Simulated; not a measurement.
Reactions of `BCBS`.

Program: an electronic-structure code. Geometries: PBE0-D4/def2-TZVP. ΔE: electronic, gas phase. CCSD(T)/CBS is the MP2 limit (def2-TZVPP, def2-QZVPP) plus CCSD(T) − MP2 in def2-TZVPP, frozen cores. This one scheme is used for every species. Functionals use def2-TZVPP. For Ge outer-core shells are correlated without core-valence functions, which leaves a few kJ/mol of doubt a bond. Scalar relativity is left out up to krypton. Each species was taken in one conformer, which may not be the lowest.

| reaction | ωB97X-V (kJ/mol) | CCSD/CBS(def2) (kJ/mol) | HF/CBS(def2) (kJ/mol) | CCSD(T)/CBS(def2) (kJ/mol) |
| --- | --- | --- | --- | --- |
| `BCBS` + `CNC(C)O` → `CNBS` + `BCC(C)O` | -101 | -105 | -111 | -102 |
| `BCBS` + `BS` → `BSBS` + `BC` | -35 | -36 | -39 | -36 |
| `BCBS` + `N=CCF` → `BC(=N)CF` + `CBS` | 23 | 23 | 17 | 24 |
| `BCBS` + `OC[SiH](F)F` → `BOC[SiH](F)F` + `CBS` | -135 | -135 | -146 | -135 |
| `BCBS` + `[NH2][Al]([SH])[SH]` → `BCBN` + `[SH][Al]([SH])[SH]` | -66 | -66 | -67 | -66 |
| `BCBS` + CH₃OH → `COBS` + `BC` | -111 | -109 | -125 | -107 |
| `BCBS` + `[SiH3]CS` → `BCSC[SiH3]` + `BS` | 62 | 64 | 61 | 64 |
| `BCBS` + `Cl[SiH]1N[SiH2]1` → `BN1[SiH2][SiH]1Cl` + `CBS` | -100 | -100 | -109 | -100 |
| `BCBS` + `CN([SiH3])[SiH2]F` → `BN(C)[SiH2]F` + `[SiH3]CBS` | -78 | -78 | -71 | -80 |
| `BCBS` + `C[CH2][GeH2][SiH3]` → `CCBS` + `B[CH2][GeH2][SiH3]` | -3 | -4 | 4 | -5 |

Largest T1 diagnostic: 0.015, for `BSBS`.

Wall times of runs on species here (5 to 14 atoms): PBE0-D4/def2-TZVPP single point (27 runs), 0.55 to 9.6 s each on 2 to 4 threads, plus one NVIDIA H100 GPU for one of the runs; PBE0-D4/def2-TZVP vibrational analysis (18 runs), 8 s to 5.5 min each on 2 to 4 threads. They ran on various AMD EPYC, Arm Neoverse and Intel Xeon processors (where recorded). Some hosts and some GPUs were shared, so the times are rough. The program was a development build.
